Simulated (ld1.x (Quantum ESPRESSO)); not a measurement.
Configuration tests for As (ultrasoft)

ld1.x (Quantum ESPRESSO) 7.5 input, shortened:

```
&input
   title='As', zed=33., rel=1, dft='WC', iswitch=3,
   config='[Ar] 3d10 4s2 4p2'
 /
 &inputp
   pseudotype=3, tm=.true., lloc=-1, rcloc=0.60,
   nlcc=.true., rcore=0.35,
   which_augfun='PSQ', rmatch_augfun_nc=.true.
 /
6
3S  1  0   2.00   0.00  0.95  1.00  0.0
4S  2  0   2.00   0.00  0.95  1.00  0.0
3P  2  1   6.00   0.00  0.85  0.95  0.0
4P  3  1   2.00   0.00  0.85  0.95  0.0
3D  3  2  10.00   0.00  0.50  0.60  0.0
3D  3  2   0.00   0.50  0.50  0.60  0.0
 &test
   configts(1)='3s2 3p6 3d10 4s2 4p2'
 /
```

Energies are relative to the spin-unpolarised reference configuration 3s2 3p6 3d10 4s2 4p2; without spin polarisation the order of configurations can differ from experiment. The frozen-core shift is the all-electron ΔE with the core orbitals held at their reference shape minus the fully relaxed ΔE.

Its overlap operator is not positive definite in a basis up to 400 Ry (lowest eigenvalue p -0.24), so the file is unfit for use: the generalised eigenproblem breaks down once the basis is large enough, and its test numbers describe a broken file.

| valence configuration | charge | ΔE all-electron (eV) | error AE − PS (meV) | frozen-core shift (meV) |
| --- | --- | --- | --- | --- |
| 3s2 3p6 3d10 4s2 4p3 | 0 | -9.168 | -0.7 | -0.7 |
| 3s2 3p6 3d10 4s2 4p1 | +2 | 17.976 | -5.3 | +1.4 |
| 3s2 3p6 3d10 4s2 4p0 | +3 | 45.756 | -28 | +3.7 |
| 3s2 3p6 3d9 4s2 4p4 | 0 | 30.924 | -14 | -12 |
| 3s2 3p6 3d10 4s1 4p0 | +4 | 96.473 | -9.3 | +7.3 |
| 3s2 3p6 3d9 4s2 4p3 | +1 | 41.666 | +13 | -11 |
| 3s2 3p6 3d10 4s2 4p3.3 | -0.3 | -10.400 | -1.2 | -0.7 |

Levels in the configuration 3s2 3p6 3d10 4s2 4p3.3:

| level | all-electron (eV) | pseudo (eV) |
| --- | --- | --- |
| 3s | -187.494 | -187.516 |
| 3p | -131.037 | -131.049 |
| 3d | -38.138 | -38.156 |
| 4s | -12.184 | -12.194 |
| 4p | -3.050 | -3.048 |

A variational frozen-core shift is positive and of second order in the change. This column holds negative values, so the frozen-core run of ld1.x carries numerical noise or an error of first order here, and the column gives no more than the rough size of the effect.

The ghost test of this file was not conclusive.

Time and hardware: the run behind this took 3.3 s on one thread (processor not recorded).
